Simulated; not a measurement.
Ta2+, 71 electrons, occupied as [Kr] 4d10 4f14 5s1 5p6 5d3 6s1 (not the ground configuration). Method: Dirac Kohn-Sham, B86b exchange with PBE correlation, spin-unpolarised, spherical densities, point nucleus; open shells fill j = l - 1/2 first; computed with a radial shooting solver on a logarithmic mesh with Libxc functionals.

Normalised radial functions P(r) = r R(r) (large component), r in bohr:

```
   r/bohr * 5s1/2, o 5d5/2 (the largest magnitude, 1.12, reaches the edge; | marks zero, & curves that meet)
 0.003158                             o  *
 0.004314                             o   *
 0.005847                             o   *
 0.007925                             o   *
  0.01074                             o   *
  0.01467                             o  *
  0.01989                             o*
  0.02695                           * |o
  0.03652                        *    |o
   0.0499                      *      | o
  0.06762                        *    |   o
  0.09165                             |*   o
   0.1242                             |     o *
   0.1697                             |   o    *
     0.23                            o*
   0.3117                 *    o      |
   0.4224                *    o       |
   0.5771                         o   |   *
   0.7821                             |     o                *
     1.06                             |              o           *
    1.437                             |                 *o
    1.962                             |      *         o
     2.66                             | *        o
    3.605                             *     o
    4.885                             * o
    6.674                             &
    9.045                             &
```

5s1/2: eigenvalue -94.222 eV, 4 radial nodes at r = 0.0223, 0.0888, 0.231, 0.543 bohr, <r> = 1.09 bohr, 90 % of the charge inside 1.57 bohr. 5d5/2 (empty): eigenvalue -21.287 eV, 2 radial nodes at r = 0.217, 0.653 bohr, <r> = 1.88 bohr, 90 % of the charge inside 2.89 bohr.

The calculation behind this took 0.3 s of wall time on one thread of Arm Neoverse N1. The host was shared with other jobs.
